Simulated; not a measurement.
Species: Mc. Configuration: [Rn] 5f14 6d10 7s2 7p3 (a chosen configuration; the ground configuration is not known). Method: scalar-relativistic Kohn-Sham, revPBE, spin-unpolarised, spherical densities, finite nucleus; Fermi nuclear charge, rms radius 6.1 fm (estimated from 0.836 A^(1/3) + 0.57 fm); computed with a radial shooting solver on a logarithmic mesh with Libxc functionals.

Local quantities along the radius. ELF = 1/(1 + alpha^2) is the electron localisation function; alpha = (tau - tau_W)/tau_unif compares the Pauli kinetic energy density with that of the uniform gas; s = |grad rho|/(2 (3 pi^2)^(1/3) rho^(4/3)) is the reduced gradient; r v_xc is r times the local exchange-correlation potential (hartree bohr). tau is taken from the large components.

| r (bohr) | ELF | alpha | s | r v_xc |
|---|---|---|---|---|
| 0.001349 | 0.999 | 0.02384 | 0.8728 | -0.2607 |
| 0.001858 | 0.999 | 0.03517 | 0.8049 | -0.3017 |
| 0.002559 | 0.997 | 0.05611 | 0.7684 | -0.3477 |
| 0.003524 | 0.990 | 0.09894 | 0.7624 | -0.3952 |
| 0.004892 | 0.961 | 0.2003 | 0.7843 | -0.4396 |
| 0.006736 | 0.835 | 0.4446 | 0.8113 | -0.4720 |
| 0.009277 | 0.516 | 0.9677 | 0.7637 | -0.4910 |
| 0.01278 | 0.333 | 1.417 | 0.5331 | -0.5173 |
| 0.01774 | 0.491 | 1.018 | 0.3063 | -0.6332 |
| 0.02442 | 0.728 | 0.6112 | 0.3184 | -0.7879 |
| 0.03363 | 0.712 | 0.6355 | 0.4410 | -0.8771 |
| 0.04632 | 0.411 | 1.196 | 0.4479 | -0.8758 |
| 0.06379 | 0.438 | 1.133 | 0.2079 | -0.9953 |
| 0.08855 | 0.693 | 0.6660 | 0.2810 | -1.228 |
| 0.1219 | 0.456 | 1.092 | 0.4108 | -1.206 |
| 0.1679 | 0.452 | 1.100 | 0.1670 | -1.317 |
| 0.2313 | 0.699 | 0.6569 | 0.3271 | -1.540 |
| 0.321 | 0.335 | 1.408 | 0.4790 | -1.292 |
| 0.4421 | 0.558 | 0.8893 | 0.1977 | -1.464 |
| 0.6088 | 0.584 | 0.8442 | 0.4092 | -1.520 |
| 0.8384 | 0.435 | 1.140 | 0.4550 | -1.354 |
| 1.155 | 0.561 | 0.8853 | 0.4823 | -1.320 |
| 1.603 | 0.511 | 0.9786 | 0.6596 | -1.183 |
| 2.207 | 0.423 | 1.167 | 0.8623 | -0.9985 |
| 3.04 | 0.375 | 1.291 | 1.088 | -0.8359 |
| 4.186 | 0.334 | 1.412 | 1.597 | -0.6715 |
| 5.811 | 0.147 | 2.410 | 3.085 | -0.4667 |
| 8.003 | 0.017 | 7.643 | 7.631 | -0.3877 |
| 11.02 | 0.000 | 51.41 | 27.47 | -0.1788 |

On this mesh the ELF has minima near r = 0.013, 0.054, 0.14, 0.38, 0.84 bohr, which separate the shells, and maxima near 0.029 (0.76), 0.089 (0.69), 0.23 (0.70), 0.52 (0.65), 1.2 (0.56).

Timing: the run behind this took 0.21 s of wall time on one thread (processor not recorded).
